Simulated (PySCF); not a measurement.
Delta-SCF ions had no search for a lower state. 

Cartesian coordinates (Å):
```xyz
20

C      2.1787     1.3009     0.6333
N      1.8608    -0.0490     0.2455
C      3.0094    -0.8890     0.0022
In     0.0125    -0.7833     0.0203
F      0.0432    -2.6692    -0.5322
N     -1.8586    -0.0982     0.2085
C     -2.2192     1.2393     0.6018
C     -2.9800    -0.9676    -0.0574
H      1.2698     1.8964     0.8076
H      2.7713     1.8277    -0.1419
H      2.7750     1.3337     1.5676
H      3.6503    -0.4878    -0.8085
H      2.6961    -1.9016    -0.2907
H      3.6489    -0.9824     0.9027
H     -2.8280     1.2490     1.5285
H     -1.3296     1.8586     0.7916
H     -2.8165     1.7546    -0.1774
H     -3.6314    -1.0838     0.8319
H     -3.6181    -0.5788    -0.8761
H     -2.6346    -1.9695    -0.3509
```
Charge 0, multiplicity 1.

Q: Estimate the HOMO, vertical ionisation energy (Delta-SCF) and dipole moment that TPSSh-D3(BJ)/def2-TZVP // CAM-B3LYP-D3(BJ)/def2-SVP run with PySCF returns for this input.

A: 
```
Property                                   Value
--------------------------------------  --------
HOMO                                    -5.29 eV
vertical ionisation energy (Delta-SCF)   7.31 eV
dipole moment                             3.01 D
```
